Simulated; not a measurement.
Ionisation ladder of cerium, from Ce XLV to Ce LVIII. Each ion is in the ground configuration listed by NIST, and IE = E(next ion) - E(this ion), with E = 0 for the bare nucleus. All-electron calculation, Dirac Kohn-Sham, PBE, spin-unpolarised, spherical densities, finite nucleus; open shells fill j = l - 1/2 first; Fermi nuclear charge, rms radius 4.8771 fm. Program: a radial shooting solver on a logarithmic mesh with Libxc functionals.

species	configuration	E (hartree)	IE, Delta-SCF (eV)	-e(HOMO) (eV)	HOMO	<r> HOMO (bohr)	IE, NIST (eV)	kind	error (eV)
Ce XLV	[Ne] 3s2 3p2	-7052.1121	3581.0	3532.8	3p1/2	0.237	3570	theory	+11.0
Ce XLVI	[Ne] 3s2 3p1	-6920.5117	3677.6	3629.3	3p1/2	0.236	3672	theory	+5.6
Ce XLVII	[Ne] 3s2	-6785.3632	3880.6	3835.6	3s1/2	0.248	3865	theory	+15.6
Ce XLVIII	[Ne] 3s1	-6642.7556	3970.6	3925.4	3s1/2	0.247	3963	theory	+7.6
Ce XLIX	[Ne]	-6496.8377	9036.1	8909.5	2p3/2	0.0920	9020	theory	+16.1
Ce L	[He] 2s2 2p5	-6164.7666	9290.7	9163.1	2p3/2	0.0912	9269	theory	+21.7
Ce LI	[He] 2s2 2p4	-5823.3396	9547.1	9418.6	2p3/2	0.0906	9545	theory	+2.1
Ce LII	[He] 2s2 2p3	-5472.4884	9805.1	9675.9	2p3/2	0.0899	9803	theory	+2.1
Ce LIII	[He] 2s2 2p2	-5112.1573	10571.5	10433.0	2p1/2	0.0836	10542	theory	+29.5
Ce LIV	[He] 2s2 2p1	-4723.6602	10848.8	10710.2	2p1/2	0.0830	10840	theory	+8.8
Ce LV	[He] 2s2	-4324.9739	11248.7	11137.0	2s1/2	0.0992	11210	theory	+38.7
Ce LVI	[He] 2s1	-3911.5910	11466.2	11359.2	2s1/2	0.0988	11459.9	theory	+6.3
Ce LVII	[He]	-3490.2170	47047	46576	1s1/2	0.0244	46840.3	theory	+206.6
Ce LVIII	1s1	-1761.2735	47927	47511	1s1/2	0.0243	47965.9	theory	-39.2

Reference values: NIST Atomic Spectra Database (exp. = measured, semi-emp. = semi-empirical, theory = theoretical value adopted there). The ionisation energy per charge of the ion left behind rises most, in proportion, at Ce LVII ([He]), from 204.75 to 825.39 eV. Spin polarisation and multiplet splitting are left out, so open shells lie too high by an amount that depends on their filling.

Beside tabulated values, note that spin-unpolarised runs miss the spin-polarisation part of the exchange energy of open shells.

Timing: 14 timed runs behind this needed 0.03 to 0.06 s of wall time each (median 0.04 s), on one thread (processor not recorded).
